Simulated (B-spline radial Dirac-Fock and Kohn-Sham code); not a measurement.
## Successive ionisation energies of fermium: Dirac-Fock against NIST

Calculated with an atomic code on a B-spline grid, using Dirac-Fock (average of configuration) total-energy differences with a finite nucleus, the Breit interaction including its frequency dependence, and self-energy and vacuum-polarisation corrections. Each value is the difference of the configuration-average energies of two neighbouring ions in their tabulated ground configurations. Electron correlation is not included. NIST's values refer to the lowest levels; many for high charge states are themselves semi-empirical or theoretical. Where a p, d or f shell is open in either ion the computed value averages over both j values and all terms, while the table refers to the lowest levels; that difference holds spin-orbit splitting (largest in heavy or highly charged ions), term energies where several electrons share open shells, and correlation, and it can reach 10 % or more.

| ion | configuration | computed (eV) | NIST (eV) | kind | NIST − computed (eV) |
| --- | --- | --- | --- | --- | --- |
| Fm³¹⁺ | [Xe] 4f14 5d1 | 931.8 | 944 ± 4 | theoretical | +12.17 |
| Fm³²⁺ | [Xe] 4f14 | 1148.1 | 1110 ± 50 | theoretical | -38.14 |
| Fm³³⁺ | [Kr] 4d10 4f14 5s2 5p5 | 1187.0 | 1150 ± 60 | theoretical | -36.97 |
| Fm³⁴⁺ | [Kr] 4d10 4f14 5s2 5p4 | 1226.1 | 1190 ± 60 | theoretical | -36.13 |
| Fm³⁵⁺ | [Kr] 4d10 4f14 5s2 5p3 | 1265.6 | 1230 ± 60 | theoretical | -35.61 |
| Fm³⁶⁺ | [Kr] 4d10 4f14 5s2 5p2 | 1305.4 | 1370 ± 70 | theoretical | +64.58 |
| Fm³⁷⁺ | [Kr] 4d10 4f14 5s2 5p1 | 1345.5 | 1420 ± 70 | theoretical | +74.45 |
| Fm³⁸⁺ | [Kr] 4d10 4f14 5s2 | 1549.8 | 1550 ± 80 | theoretical | +0.18 |
| Fm³⁹⁺ | [Kr] 4d10 4f14 5s1 | 1595.5 | 1600 ± 80 | theoretical | +4.52 |
| Fm⁴⁰⁺ | [Kr] 4d10 4f14 | 1917.1 | 1770 ± 90 | theoretical | -147.07 |
| Fm⁴¹⁺ | [Kr] 4d10 4f13 | 1992.2 | 1850 ± 90 | theoretical | -142.16 |
| Fm⁴²⁺ | [Kr] 4d10 4f12 | 2068.3 | 1940 ± 100 | theoretical | -128.30 |
| Fm⁴³⁺ | [Kr] 4d10 4f11 | 2145.5 | 2030 ± 100 | theoretical | -115.49 |

Problem. Where in this range is the largest relative jump, and why?

Solution. From Fm³¹⁺ (931.8 eV) to Fm³²⁺ (1148.1 eV), a factor of 1.23. The configuration goes from [Xe] 4f14 5d1 to [Xe] 4f14, so the next electron comes out of a deeper subshell.
